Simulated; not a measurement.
A nudged elastic band was laid between two geometries of CH4ClFGe (8 atoms, charge 0, multiplicity 1).

Computed with an electronic-structure code, RKS PBE0/def2-SVP.

```
movable images  : 9
climbing image  : yes
spring          : 5.0 eV/Å²
optimiser       : quadratic models (default)
start path      : through a guess of the saddle point
force threshold : 0.05 eV/Å
iteration limit : 60
end points      : relaxed
```

Image 0:

```xyz
8
Properties=species:S:1:pos:R:3
Ge 0.221 -0.051 0.009
F 0.557 -0.269 1.701
H 1.569 0.218 -0.667
Cl -0.972 1.736 -0.133
C -0.814 -1.564 -0.584
H -1.721 -1.640 0.032
H -1.103 -1.436 -1.637
H -0.224 -2.487 -0.478
```

Image 10:

```xyz
8
Properties=species:S:1:pos:R:3
Ge 0.625 -0.290 -1.085
F 1.058 -0.138 1.197
H 0.479 0.617 1.160
Cl -0.590 1.534 -0.361
C -0.803 -1.614 -0.700
H -1.364 -1.384 0.218
H -1.510 -1.589 -1.548
H -0.382 -2.631 -0.637
```

Problem. Which bonds break or form, and what moves?

Solution. Bonds broken: Ge1–F2, Ge1–H3. Bonds formed: F2–H3. CH4ClFGe becomes CH3ClGe + FH.

Problem. What energy profile does the band end with?

Solution. It converged. The highest image is number 4 of 0 to 10, 2.57 eV above the first end and 1.16 eV above the last; the last end lies 1.41 eV above the first. A vibrational analysis at the climbing image gives one clearly imaginary mode, 1289i cm⁻¹: a first-order saddle point. The orbitals stay closed-shell, which can raise the energy where a bond breaks towards radicals; this wasn't checked here.

| image | path coordinate (Å) | energy (eV) | Ge1–F2 (Å) | Ge1–H3 (Å) | F2–H3 (Å) |
| --- | --- | --- | --- | --- | --- |
| 0 | 0.00 | 0.00 | 1.74 | 1.53 | 2.62 |
| 1 | 0.44 | 0.01 | 1.74 | 1.53 | 2.59 |
| 2 | 0.88 | 0.34 | 1.74 | 1.52 | 2.25 |
| 3 | 1.32 | 1.51 | 1.82 | 1.53 | 1.76 |
| 4 | 1.76 | 2.57 | 2.02 | 1.63 | 1.29 |
| 5 | 2.25 | 1.82 | 2.33 | 2.09 | 0.95 |
| 6 | 2.74 | 1.66 | 2.43 | 2.62 | 0.93 |
| 7 | 3.23 | 1.63 | 2.44 | 2.81 | 0.93 |
| 8 | 3.72 | 1.57 | 2.43 | 2.76 | 0.93 |
| 9 | 4.21 | 1.44 | 2.39 | 2.56 | 0.94 |
| 10 | 4.70 | 1.41 | 2.33 | 2.43 | 0.95 |

Problem. What is the geometry of the highest image?

Solution. 
```xyz
8
Properties=species:S:1:pos:R:3
Ge 0.253 0.008 -0.448
F 0.988 -0.226 1.418
H 1.658 0.132 0.375
Cl -1.155 1.655 -0.285
C -0.890 -1.550 -0.677
H -1.561 -1.613 0.194
H -1.498 -1.437 -1.586
H -0.281 -2.462 -0.747
```

Problem. What are the harmonic wavenumbers there?

Solution. 1289i, 86, 132, 157, 186, 412, 494, 602, 642, 760, 802, 1235, 1412, 1418, 1885, 3065, 3184, 3194 cm⁻¹.

The band took 17 iterations and about 11 core-minutes.

Time of the run: 5.7 min on 2 threads of Arm Neoverse V2, with other jobs on the host, peak memory 0.22 GiB.
